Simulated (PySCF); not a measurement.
Checking a proposed structure

A compound C₃H₁₀O₂Si₃ gives the data below (simulated from a calculation) and was assigned the structure `C=C1C[SiH2]O[SiH2][Si@H]1O`.

¹³C{¹H} NMR (computed): δ 81.4 (C), 74.0 (CH), 7.7 (CH2).

¹H NMR (400 MHz, computed): δ 5.26 (s, 3H), 5.21 (t, 2H), 4.86 (s, 2H), 2.28 (m, 2H), 1.24 (t, 1H).

- coordinates at the GFN2-xTB level
- NMR shieldings at PBE0/pcSseg-1/GIAO
- run in PySCF
- no solvent, fast rotation and ring inversion assumed for equivalent nuclei, non-relativistic, one conformer

Referencing at the same level of theory: ¹H, ¹³C vs TMS.

(1) Compare with the shifts computed for the proposed structure, pairing carbons in order of shift.

(2) Which isomer fits?

Results:

(1) Atom-mapped SMILES (the numbers label the heavy atoms): `[CH2:1]=[C:2]1[CH2:3][SiH2:4][O:5][SiH2:6][Si@H:7]1[OH:8]`. Hydrogens are named by the atom that carries them.

```json
{"atom": "C2", "computed for proposal": "156.2", "given list": "81.4", "difference": "+74.8"}
{"atom": "C1", "computed for proposal": "133.0", "given list": "74.0", "difference": "+59.0"}
{"atom": "C3", "computed for proposal": "30.4", "given list": "7.7", "difference": "+22.7"}
```

The rms difference is 56.5 ppm and the largest +74.8 ppm at C2 (fully substituted alkene carbon). The carbon types in order of shift don't match either: C, CH2, CH2 for the proposal against C, CH, CH2 in the data. The proposal doesn't fit.

(2) SMILES C#CC[SiH2]O[SiH2]O[SiH3].

Carbon types of the structure: 1 × C, 1 × CH, 1 × CH2, leaving 7 H on heteroatoms. δC 81.4: alkyne carbon; the triple bond shields along its axis, which puts it between sp3 and sp2 carbons. δC 74.0: terminal alkyne carbon; sp carbons lie upfield of alkene carbons because the cylindrical π system leaves one tensor component strongly shielded. δC 7.7: propargylic sp3 CH2 bonded to Si; an electropositive neighbour leaves it electron-rich and shielded. δH 1.24: hydrogen on a terminal alkyne carbon; it lies on the axis of the triple bond, in its shielding cone.

Other isomers checked: [SiH3]O[C@@]1([SiH3])C=CO[SiH2]1 (rms 60.8 ppm).

The shifts were computed for this structure.

Shifts are as computed. Against solution values, carbons near 30 ppm lie about +3 ppm off and those near 130 ppm about +5 ppm. Of 1309 compounds with measured shifts, 239 miss one by over three times the rms of a fit or turn the order of signals round; such compounds aren't used in these exercises. No couplings were computed; multiplicities are counted from neighbouring protons, with m where these are inequivalent, close in shift, in a saturated or five-membered ring or joined by F or P, and br s for small geminal =CH2 splittings.

Time and hardware: 3 timed runs behind this (PBE0/pcSseg-1 NMR shielding; inputs of 18 atoms) needed 73 to 86 s of wall time each, on one thread of Arm Neoverse N1. The hosts were shared with other jobs.
